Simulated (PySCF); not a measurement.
Ground-state electric properties of a mixed set of molecules.

All values: wB97X-D/def2-SVPD (PySCF) at GFN2-xTB geometries, gas phase, one conformer each. Core orbitals are frozen in the response; Δα² is half the sum of the squared differences of the principal polarisabilities.

Question: Rank by dipole moment, highest first.
A. `[CH2:1]=[CH:2]/[N:3]=[CH:4]/[C:5](=[CH2:6])[CH2:7][CH3:8]` with C1–C2–N3–C4 -179°, N3–C4–C5–C6 179°, C4–C5–C7–C8 -79°
B. `N#C[C@@H]1C[C@H](F)O1`
C. `[CH3:1][NH:2][NH:3][CH2:4][C:5]([F:6])([F:7])[F:8]` with C1–N2–N3–C4 -149°, N2–N3–C4–C5 72°
D. `[F:1][CH2:2][c:3]1[cH:4][cH:5][o:6][n:7]1` with F1–C2–C3–C4 -19°

Answer: B (4.94 D), C (4.03 D), D (1.70 D), A (1.24 D).

Question: Rank by mean static polarisability, lowest first.
A. `N#C[C@@H]1C[C@H](F)O1`
B. `O[C@@H]1C[C@@H]2C[C@H]1[C@@H]2F`
C. `FCc1ccon1`
D. `CNNCC(F)(F)F`
E. `C=C/N=C/C(=C)CC`

Answer: A (7.76 Å³), C (8.05 Å³), D (8.67 Å³), B (10.15 Å³), E (15.74 Å³).

Question: Rank by polarisability anisotropy Δα, highest first.
A. `c1c(nccn1)F`
B. `[CH2:1]=[CH:2]/[N:3]=[CH:4]/[C:5](=[CH2:6])[CH2:7][CH3:8]` with C1–C2–N3–C4 -179°, N3–C4–C5–C6 179°, C4–C5–C7–C8 -79°
C. `[CH3:1][NH:2][NH:3][CH2:4][C:5]([F:6])([F:7])[F:8]` with C1–N2–N3–C4 -149°, N2–N3–C4–C5 72°
D. `[OH:1][C@@H:2]1[CH2:3][C@@H:4]2[CH2:5][C@H:6]1[C@@H:7]2[F:8]` with H–O1–C2–C3 176°
E. `[F:1][CH2:2][c:3]1[cH:4][cH:5][o:6][n:7]1` with F1–C2–C3–C4 -19°
F. `N#C[C@@H]1C[C@H](F)O1`

Answer: B (12.92 Å³), A (5.06 Å³), E (3.75 Å³), F (2.79 Å³), C (1.89 Å³), D (0.72 Å³).

All values together:

```csv
SMILES,formula,μ (D),HOMO (eV),LUMO (eV),α (Å³),Δα (Å³),electrons,α per electron (Å³)
FCc1ccon1,C4H4FNO,1.70,-9.86,1.10,8.05,3.75,52,0.155
O[C@@H]1C[C@@H]2C[C@H]1[C@@H]2F,C6H9FO,1.70,-9.83,2.18,10.15,0.72,62,0.164
Fc1cnccn1,C4H3FN2,1.58,-9.85,-0.08,8.48,5.06,50,0.170
N#C[C@@H]1C[C@H](F)O1,C4H4FNO,4.94,-11.31,1.33,7.76,2.79,52,0.149
CNNCC(F)(F)F,C3H7F3N2,4.03,-8.84,2.09,8.67,1.89,66,0.131
C=C/N=C/C(=C)CC,C7H11N,1.24,-8.43,-0.04,15.74,12.92,60,0.262
```

Conformers: `[F:1][CH2:2][c:3]1[cH:4][cH:5][o:6][n:7]1` with F1–C2–C3–C4 -19°; `[OH:1][C@@H:2]1[CH2:3][C@@H:4]2[CH2:5][C@H:6]1[C@@H:7]2[F:8]` with H–O1–C2–C3 176°; `[CH3:1][NH:2][NH:3][CH2:4][C:5]([F:6])([F:7])[F:8]` with C1–N2–N3–C4 -149°, N2–N3–C4–C5 72°; `[CH2:1]=[CH:2]/[N:3]=[CH:4]/[C:5](=[CH2:6])[CH2:7][CH3:8]` with C1–C2–N3–C4 -179°, N3–C4–C5–C6 179°, C4–C5–C7–C8 -79°.

How closely does the mean polarisability follow the number of electrons in this set?

The correlation coefficient is 0.38; α per electron runs from 0.131 to 0.262 Å³.

Timing: 6 timed runs behind this (TDDFT wB97X-D/def2-SVPD; inputs of 10 to 19 atoms) needed 17 s to 1.9 min of wall time each (median 48 s), on one thread of Arm Neoverse N1 (where recorded). Some hosts were shared with other jobs.
